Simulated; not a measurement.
Ionisation ladder of cerium, from Ce I to Ce IV. Each ion is in the ground configuration listed by NIST, and IE = E(next ion) - E(this ion). All-electron calculation, Dirac Kohn-Sham, PBEsol, spin-unpolarised, spherical densities, point nucleus; open shells fill j = l - 1/2 first. Program: a radial shooting solver on a logarithmic mesh with Libxc functionals.

species     configuration  E (hartree)  IE, Delta-SCF (eV)  <r> HOMO (bohr)  IE, NIST (eV)       kind  error (eV)
Ce I     [Xe] 4f1 5d1 6s2   -8861.8321               6.131             2.92          5.539       exp.      +0.593
Ce II        [Xe] 4f1 5d2   -8861.6067               9.572             2.81          10.96  semi-emp.      -1.384
Ce III           [Xe] 4f2   -8861.2550              20.678             1.21         20.197  semi-emp.      +0.480
Ce IV            [Xe] 4f1   -8860.4951              37.949             1.05          36.91  semi-emp.      +1.043

Reference values: NIST Atomic Spectra Database (exp. = measured, semi-emp. = semi-empirical, theory = theoretical value adopted there). Errors are taken from the NIST values before rounding. The ionisation energy per charge of the ion left behind rises most, in proportion, at Ce III ([Xe] 4f2), from 4.786 to 6.893 eV. Against the entries that are not theoretical the mean signed error is +0.8 % and the largest -12.6 %. Spin polarisation and multiplet splitting are left out, so open shells lie too high by an amount that depends on their filling.

Beside tabulated values, note that spin-unpolarised runs miss the spin-polarisation part of the exchange energy of open shells.

Run times: 5 timed runs behind this took 0.2 to 5.3 s of wall time each (median 0.21 s), on one thread (processor not recorded).
